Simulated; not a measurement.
Consider the ligand exchange at the Si–O bond: `C[Se][SiH2]O` + H₂S → `C[Se][SiH2]S` + H₂O.

Calculated with an electronic-structure code (gas phase, PBE0-D4/def2-TZVP geometries, no zero-point term in ΔE). CCSD(T)/CBS adds triple-zeta CCSD(T) − MP2 to the extrapolated MP2 energy (def2 sets, frozen cores). This one scheme is used for every species. Functionals use def2-TZVPP. For Se outer-core shells are correlated without core-valence functions, which leaves a few kJ/mol of doubt a bond. Scalar relativity is left out up to krypton. One conformer a species, not always the lowest.

`C[Se][SiH2]O`:

Cartesian coordinates in Å:
```
C 1.636 -0.705 -0.205
Se 1.150 1.189 -0.088
Si -1.032 0.867 0.364
O -1.767 0.084 -0.887
H 1.061 -1.184 -0.994
H 1.467 -1.196 0.751
H 2.696 -0.738 -0.451
H -1.591 2.225 0.574
H -1.206 0.039 1.590
H -2.415 -0.583 -0.654
```

H₂S:

```xyz
3

S     0.030    0.140    0.603
H     0.948   -0.002   -0.365
H    -0.978   -0.138   -0.238
```

`C[Se][SiH2]S`:

Cartesian coordinates in Å:
```
C -0.970 1.214 -0.892
Se -1.011 0.688 0.993
Si 0.238 -1.185 0.783
S 2.163 -0.832 -0.076
H 0.060 1.246 -1.241
H -1.411 2.208 -0.944
H -1.557 0.518 -1.487
H -0.367 -2.165 -0.153
H 0.322 -1.746 2.154
H 2.534 0.056 0.863
```

H₂O:

Cartesian coordinates in Å:
```
O 0.127 -0.169 -0.327
H -0.456 -0.545 0.336
H 0.330 0.714 -0.009
```

CCSD(T)/CBS gives +0.24 eV.

Q: Another level gave +0.14 eV. Which?
A. PBE/def2-TZVPP
B. MP2/def2-TZVPP
C. PBE-D4/def2-TZVPP
D. CCSD(T)/def2-TZVPP

A: C. PBE-D4 0.14, MP2/def2-TZVPP 0.24, CCSD(T)/def2-TZVPP 0.29, PBE 0.19 eV.

Largest T1 diagnostic among the species: 0.010.

The D4 term adds −0.07 eV with B3LYP and −0.04 eV with PBE0; it sums over pairs of atoms, weighted by their polarisabilities, and B3LYP, whose exchange is more repulsive, gets the larger term. In def2-TZVPP, CCSD(T) changes the Hartree–Fock value by −0.17 eV (the triples alone add −0.04 eV) and MP2 changes it by −0.21 eV.

B3LYP here is the variant with VWN-RPA as its local correlation; programs differ in this.

CCSD(T)/CBS has its own doubt, a few kJ/mol and more with outer-core shells, so smaller differences from it don't rank the levels.

Wall times of runs on species here (3 to 10 atoms): PBE-D4/def2-TZVPP single point (4 runs), 0.2 to 3.1 s each on 2 to 4 threads; PBE0-D4/def2-TZVPP single point (4 runs), 0.2 to 4.3 s each on 2 to 4 threads; PBE0-D4/def2-TZVP vibrational analysis (2 runs), 0.8 to 2.9 s each on 2 threads; PBE0-D4/def2-TZVP relaxation (4 runs), 0.6 to 55 s each on 2 to 4 threads; CCSD(T)/def2-TZVPP single point (4 runs), 0.3 s to 2.9 min each on 2 to 4 threads. They ran on Arm Neoverse V1 or Arm Neoverse V2 (where recorded). Some hosts were shared, and the program was a development build.
